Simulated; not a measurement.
Results of a calculation; reference values are marked as such.
Pu0.6+, configuration [Ne] 3s1.4 3p6 3d10 4s2 4p6 4d10 4f14 5s2 5p6 5d10 5f6 6s2 6p6 7s2 (fractional occupations, a model configuration). Level of theory: Dirac Kohn-Sham, LDA (Slater exchange, Perdew-Wang correlation), spin-unpolarised, spherical densities, finite nucleus; open shells fill j = l - 1/2 first; Fermi nuclear charge, rms radius 5.8948 fm (a radial shooting solver on a logarithmic mesh with Libxc functionals).

Spin-orbit splittings of the eigenvalues, e(l+1/2) - e(l-1/2), with zeta = 2 splitting/(2l+1) and mean radii in bohr:

shell	occ.	splitting (eV)	zeta (eV)	<r> j=l-1/2	<r> j=l+1/2
2p	6	4260	2840	0.04413	0.05462
3p	6	990.6	660.4	0.1334	0.1522
3d	10	199.2	79.67	0.1310	0.1365
4p	6	263.1	175.4	0.3057	0.3425
4d	10	48.35	19.34	0.3376	0.3485
4f	14	13.09	3.740	0.3337	0.3390
5p	6	64.88	43.25	0.6582	0.7374
5d	10	9.737	3.895	0.8179	0.8458
5f	6	1.157	0.3305	1.303	1.349
6p	6	10.36	6.904	1.568	1.819

The calculation behind this took 0.18 s of wall time on one thread (processor not recorded).
